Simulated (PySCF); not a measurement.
Species: C3H5NS2Si.
Geometry (PBE0-D3(BJ)/def2-SVP, Å), atoms numbered from 1 in this order:
```
atom  x, y, z in Å
Si1    2.1015   -0.1390   -0.0345
S2     0.5303    0.5505   -1.3381
C3    -0.8367    0.0723   -0.3149
C4    -1.4877   -1.1993   -0.3630
N5    -2.5111   -1.3635    0.4372
S6    -2.7606    0.0260    1.3061
C7    -1.4642    0.8829    0.6041
H8     2.0684    0.5986    1.2630
H9     1.9607   -1.6010    0.2293
H10    3.3752    0.1409   -0.7577
H11   -1.1792   -2.0183   -1.0198
H12   -1.2099    1.9094    0.8681
```

The calculation used PBE0-D3(BJ)/def2-SVP geometry optimisation, gas phase (PySCF 2.14.0).

Take the most abundant isotopes and a rigid rotor. The values belong to one conformer with, in the numbering `[SiH3:1][S:2][c:3]1[cH:4][n:5][s:6][cH:7]1`, Si1–S2–C3–C4 -90°.

Task: Give the principal moments of inertia and the rotational constants in MHz.

Result: Ia = 138.65, Ib = 622.86, Ic = 625.97 u·Å²; 505379 MHz·u·Å²/I gives A = 3645, B = 811.4, C = 807.4 MHz.

Task: Classify the top.

Result: A near-prolate asymmetric top: κ = (2 × 811.4 − 3645 − 807.4)/(3645 − 807.4) = -1.00.

Task: What does the inertial defect say?

Result: Not planar: Δ = Ic − Ia − Ib = -135.54 u·Å². For a rigid frame Δ = −2 Σ m c², so Σ m c² = 67.77 u·Å² lies off the ab plane: 8.54 from hydrogen and 59.23 from heavier atoms. The atom farthest from that plane is 2.06 Å away.

Task: Give the other two planar moments, Paa and Pbb, and the rms extents of the mass along the axes.

Result: Paa = Σ m a² = (Ib + Ic − Ia)/2 = 555.09 and Pbb = Σ m b² = (Ia + Ic − Ib)/2 = 70.88 u·Å². With the mass M = 146.96 u, the rms extents √(P/M) along a, b and c are 1.94, 0.69, 0.68 Å.

Task: Which lines would a microwave search look for?

Result: The dipole components are |μa| = 1.03 D, |μb| = 1.55 D, |μc| = 0.38 D. The squared components, which scale the intensities, stand as 0.44 : 1.00 : 0.06 (a : b : c). Some lines, for components of 0.1 D or more:

| type | branch | J(Ka,Kc) | MHz | lower level (cm⁻¹) |
| --- | --- | --- | --- | --- |
| b | R | 2(0,2) ← 1(1,1) | 404 | 0.149 |
| a | R | 1(0,1) ← 0(0,0) | 1619 | 0.000 |
| c | Q | 2(1,2) ← 2(0,2) | 2829 | 0.162 |
| c | Q | 1(1,1) ← 1(0,1) | 2834 | 0.054 |
| b | Q | 1(1,0) ← 1(0,1) | 2838 | 0.054 |
| b | Q | 2(1,1) ← 2(0,2) | 2842 | 0.162 |
| a | R | 2(1,2) ← 1(1,1) | 3233 | 0.149 |
| a | R | 2(0,2) ← 1(0,1) | 3237 | 0.054 |
| a | R | 2(1,1) ← 1(1,0) | 3242 | 0.149 |
| b | R | 1(1,1) ← 0(0,0) | 4452 | 0.000 |
| c | R | 1(1,0) ← 0(0,0) | 4456 | 0.000 |
| b | R | 2(1,2) ← 1(0,1) | 6067 | 0.054 |
| c | R | 2(1,1) ← 1(0,1) | 6079 | 0.054 |
| c | Q | 2(2,1) ← 2(1,1) | 8501 | 0.257 |
| b | Q | 2(2,0) ← 2(1,1) | 8501 | 0.257 |
| b | Q | 2(2,1) ← 2(1,2) | 8513 | 0.256 |
| b | R | 2(2,1) ← 1(1,0) | 11742 | 0.149 |
| c | R | 2(2,0) ← 1(1,0) | 11742 | 0.149 |
| c | R | 2(2,1) ← 1(1,1) | 11746 | 0.149 |
| b | R | 2(2,0) ← 1(1,1) | 11746 | 0.149 |

Task: Estimate the classical rotational partition function at 10 K, 50 K and 100 K.

Result: Point group C1, symmetry number σ = 1; q = (√π/σ)·√((kT/h)³/(ABC)), k/h = 20836.6 MHz/K: 3450 at 10 K, 38600 at 50 K, 109000 at 100 K.

Whether it is a minimum is left open (no frequencies). These are rigid-rotor constants of the computed structure; measured ground-state constants (B0) also hold zero-point vibration. A rigid rotor knows nothing of internal rotation, which can split or shift real lines. Quadrupole hyperfine structure (14N) is left out.

Cost: about 2.1 min of CPU time on one thread; the machine was shared, so the figure is rough. That covers the optimisation of the geometry.
